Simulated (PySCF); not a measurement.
A geometry optimisation, step by step.

C₃H₆BBr.
Bonds: C1–C2 (double), C2–C3, C3–B4, B4–Br5. Hydrogens: H6, H7 on C1; H8 on C2; H9, H10 on C3; H11 on B4.

Method: PySCF 2.14.0, PBE0-D3(BJ)/def2-SVP geometry optimisation, gas phase; density fitting, grid level 1; the optimiser is geomeTRIC in internal coordinates, started from a GFN2-xTB structure with every atom displaced at random (about 0.01 Å). The frame can shift and turn from step to step; on so coarse a grid that alone can change the energy by a few meV, and forces under 0.02 eV/Å are noise.

Step 0: E = -73907.4381 eV, largest atomic force 2.004 eV/Å
```
atom  x, y, z in Å  |  force x, y, z in eV/Å
C1      1.844    0.412    0.112   -0.634   0.411  -0.898
C2      0.740   -0.281    0.367   -0.227   0.098  -0.709
C3     -0.449   -0.401   -0.563    1.502   0.068   1.324
B4     -1.772    0.150   -0.014   -0.592  -0.211  -0.811
Br5    -2.091    0.472    1.788   -0.133   0.224   1.038
H6      1.934    0.982   -0.822    0.084  -0.067  -0.003
H7      2.648    0.514    0.807    0.705  -0.058   0.678
H8      0.673   -0.798    1.306   -0.139  -0.433   0.735
H9     -0.190    0.067   -1.498   -0.046   0.295  -0.926
H10    -0.586   -1.468   -0.766   -0.354  -0.429  -0.262
H11    -2.713    0.326   -0.734   -0.167   0.102  -0.167
```

Step 1: E = -73907.5626 eV, largest atomic force 0.255 eV/Å
```
atom  x, y, z in Å  |  force x, y, z in eV/Å
C1      1.196    0.287    0.034    0.117  -0.013   0.170
C2      0.088   -0.404    0.302    0.015  -0.043   0.206
C3     -1.091   -0.508   -0.605   -0.130   0.092  -0.126
B4     -2.485   -0.002   -0.099    0.220   0.005   0.128
Br5    -2.834    0.348    1.747    0.009  -0.017  -0.065
H6      1.323    0.819   -0.911    0.011   0.053  -0.092
H7      2.017    0.357    0.756   -0.092  -0.040  -0.086
H8      0.004   -0.915    1.273    0.000   0.051  -0.100
H9     -0.879   -0.033   -1.583   -0.076  -0.076   0.073
H10    -1.300   -1.574   -0.854   -0.002   0.020  -0.022
H11    -3.416    0.164   -0.840   -0.073  -0.030  -0.087
```

Step 2: E = -73907.5658 eV, largest atomic force 0.096 eV/Å
```
atom  x, y, z in Å  |  force x, y, z in eV/Å
C1      1.205    0.287    0.039   -0.009   0.001  -0.047
C2      0.088   -0.392    0.300   -0.001  -0.042   0.054
C3     -1.095   -0.500   -0.607    0.035   0.089   0.003
B4     -2.483   -0.001   -0.096   -0.011  -0.015   0.019
Br5    -2.841    0.355    1.745    0.021   0.004  -0.015
H6      1.346    0.826   -0.905   -0.008  -0.012   0.002
H7      2.025    0.332    0.760   -0.013   0.003   0.006
H8      0.001   -0.905    1.266   -0.009  -0.005  -0.002
H9     -0.899   -0.034   -1.589   -0.006  -0.011   0.003
H10    -1.303   -1.567   -0.851    0.001   0.001  -0.004
H11    -3.421    0.138   -0.841    0.000  -0.013  -0.018
```

Step 3: E = -73907.5657 eV, largest atomic force 0.148 eV/Å
```
atom  x, y, z in Å  |  force x, y, z in eV/Å
C1      1.200    0.282    0.038    0.019  -0.011  -0.002
C2      0.086   -0.396    0.313    0.007   0.047  -0.140
C3     -1.091   -0.492   -0.603   -0.011  -0.018   0.066
B4     -2.480    0.002   -0.100   -0.064  -0.026  -0.014
Br5    -2.836    0.355    1.740   -0.012   0.021   0.018
H6      1.330    0.815   -0.912   -0.009  -0.023   0.037
H7      2.025    0.331    0.751    0.036   0.014   0.027
H8     -0.004   -0.909    1.277   -0.008  -0.002   0.013
H9     -0.891   -0.026   -1.583    0.034   0.014  -0.014
H10    -1.300   -1.557   -0.854   -0.015  -0.013  -0.011
H11    -3.417    0.134   -0.850    0.024  -0.003   0.018
```

Step 4: E = -73907.5666 eV, largest atomic force 0.031 eV/Å
```
atom  x, y, z in Å  |  force x, y, z in eV/Å
C1      1.205    0.282    0.039   -0.007  -0.009  -0.019
C2      0.087   -0.393    0.307    0.003  -0.003  -0.024
C3     -1.093   -0.492   -0.605    0.009   0.016   0.022
B4     -2.483    0.001   -0.098   -0.026  -0.017  -0.003
Br5    -2.838    0.359    1.741   -0.002   0.013   0.004
H6      1.340    0.815   -0.908    0.006  -0.001   0.009
H7      2.027    0.329    0.758    0.006   0.004   0.008
H8     -0.005   -0.906    1.271   -0.006   0.001   0.012
H9     -0.895   -0.027   -1.586    0.013   0.007  -0.006
H10    -1.302   -1.558   -0.853   -0.007  -0.006  -0.009
H11    -3.421    0.129   -0.847    0.009  -0.006   0.006
```

Step 5: E = -73907.5668 eV, largest atomic force under 0.02 eV/Å
```
atom  x, y, z in Å  |  force x, y, z in eV/Å
C1      1.208    0.279    0.039    0.005  -0.007   0.010
C2      0.087   -0.392    0.306   -0.005  -0.004  -0.009
C3     -1.093   -0.489   -0.604    0.004   0.003   0.016
B4     -2.486   -0.001   -0.097   -0.008   0.002  -0.012
Br5    -2.844    0.368    1.740    0.010   0.004  -0.003
H6      1.349    0.813   -0.907   -0.007  -0.003  -0.003
H7      2.028    0.323    0.760    0.004   0.000   0.001
H8     -0.006   -0.905    1.270    0.000   0.007   0.007
H9     -0.895   -0.023   -1.586    0.001   0.007   0.002
H10    -1.302   -1.554   -0.854   -0.003  -0.001  -0.009
H11    -3.423    0.120   -0.847   -0.002  -0.009   0.001
```

Problem. Summarise the path.

Solution. The energy falls by 12.42 kJ/mol from step 0 to step 5; nine tenths of that is first reached at step 1. It never rises by more than 0.2 meV. The largest force goes from 2.004 to under 0.02 eV/Å. Among the bonds B4–Br5 changes most, from 1.858 to 1.908 Å; the atoms move by 0.066 Å rms after alignment.

Problem. Follow the three bonds and two angles with the largest change from start to end.

Solution. 
| step | E above end (kJ/mol) | largest force (eV/Å) | B4–Br5 (Å) | C3–H9 (Å) | C1–H7 (Å) | B4–C3–H10 (°) | C2–C3–H9 (°) |
| --- | --- | --- | --- | --- | --- | --- | --- |
| 0 | 12.42 | 2.004 | 1.858 | 1.077 | 1.067 | 108.0 | 108.1 |
| 1 | 0.41 | 0.255 | 1.912 | 1.108 | 1.097 | 102.4 | 110.9 |
| 2 | 0.10 | 0.096 | 1.909 | 1.105 | 1.093 | 102.2 | 111.6 |
| 3 | 0.11 | 0.148 | 1.907 | 1.104 | 1.092 | 102.0 | 112.0 |
| 4 | 0.02 | 0.031 | 1.908 | 1.104 | 1.093 | 101.9 | 111.9 |
| 5 | 0.00 | under 0.02 | 1.908 | 1.105 | 1.093 | 101.8 | 111.9 |

What follows is the cost of the whole optimisation. Time: 37 s; peak memory 0.50 GiB. Hardware: an Arm Neoverse V1 with one thread, no GPU, shared host with 32 logical CPUs at a one-minute load of 18.
